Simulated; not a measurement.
Reactions of `CCC(C)=O`.

Calculated with an electronic-structure code (gas phase, PBE0-D4/def2-TZVP geometries, no zero-point term in ΔE). CCSD(T)/CBS is the MP2 limit (def2-TZVPP, def2-QZVPP) plus CCSD(T) − MP2 in def2-TZVPP, frozen cores. This one scheme is used for every species. def2 core potentials past Kr. For Te outer-core shells are correlated without core-valence functions, which leaves a few kJ/mol of doubt a bond. Each species was taken in one conformer, which may not be the lowest.

Question: Order these by ΔE at CCSD(T)/CBS, lowest first. (An estimate is asked.)
A. `CCC(C)=O` + `NBN` → `CCB(N)N` + `CC=O`
B. `CCC(C)=O` + `[SiH3][TeH]` → `CC[Te][SiH3]` + `CC=O`
C. `CCC(C)=O` + `CC=C(C)C` → `CC(=O)CCC=C(C)C` + CH₄
D. `CCC(C)=O` + `OC1CCCCC1` → `CC(=O)OC1CCCCC1` + `CC`
E. `CCC(C)=O` + `C=CCO` → `C=CCOC(C)=O` + `CC`
F. `CCC(C)=O` + `CB[SiH2]S` → `CB[SiH2]SC` + `CCC=O`

Answer: E (-49.1 kJ/mol), D (-26.3 kJ/mol), C (-9.4 kJ/mol), A (+3.1 kJ/mol), B (+23.8 kJ/mol), F (+45.2 kJ/mol).

Largest T1 diagnostic: 0.014, for `CC=O`.

Wall-clock times of runs on species here: CCSD(T)/def2-QZVPP single point (2 runs), 4.8 s to 4.8 min each. They ran on 2 threads (processor not recorded). Development build of the program.
